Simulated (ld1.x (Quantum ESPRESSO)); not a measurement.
How hard is this In (Z = 49) ultrasoft potential?

```
Element                 : In (Z = 49)
Generator               : ld1.x (Quantum ESPRESSO) 7.5
Type                    : ultrasoft
Functional              : PBEsol
Relativity              : scalar-relativistic
Frozen core             : [Kr] 4d10
Valence charge          : 3
Reference configuration : 5s1.5 5p1.5
Partial waves           : 5s (bound): rcut 1.70, rcutus 2.00 bohr; 5s channel at 2.25 Ry: rcut 1.70, rcutus 2.00 bohr; 5p (bound): rcut 2.35, rcutus 3.15 bohr; 5p channel at 0.8 Ry: rcut 2.35, rcutus 3.15 bohr; 5d channel at 0.15 Ry: rcut 3.00, rcutus 3.45 bohr; 5d channel at 1.4 Ry: rcut 3.00, rcutus 3.45 bohr
Local potential         : all-electron potential smoothed inside 2.25 bohr (lloc = -1)
Core correction         : a·sin(br)/r model core inside 1.45 bohr
Augmentation charge     : PSQ, inside the norm-conserving radii
```

The pseudo-atom Hamiltonian at the reference potential is diagonalised in spherical Bessel functions j_l(qr) that vanish at 20 bohr, with q² up to the cutoff. All-electron valence levels (Ry): 5s -0.6447, 5p -0.2126.

Question: How do the lowest levels (Ry) of each channel move with the cutoff, and are there ghosts?

Answer:

```csv
cutoff (Ry),s #1,p #1,p #2,d #1,d #2,f #1,Σ f·Δε (mRy)
8,-0.6412,-0.2125,0.0238,0.0437,0.1273,0.1004,5.3
10,-0.6439,-0.2126,0.0238,0.0437,0.1273,0.1004,1.3
12,-0.6443,-0.2126,0.0238,0.0437,0.1273,0.1004,0.6
15,-0.6443,-0.2126,0.0238,0.0437,0.1273,0.1004,0.5
18,-0.6445,-0.2126,0.0238,0.0437,0.1273,0.1004,0.3
400,-0.6447,-0.2126,0.0238,0.0437,0.1273,0.1004,0.0
```

Result: no extra level below or beside the all-electron valence levels (s, p, d, f tested); 10 mRy is reached at 8 Ry and 1 mRy at 12 Ry.

Test run stopped at test 1 of 7 (negative rho).

Run time: the run behind this took 0.92 s on one thread (processor not recorded).
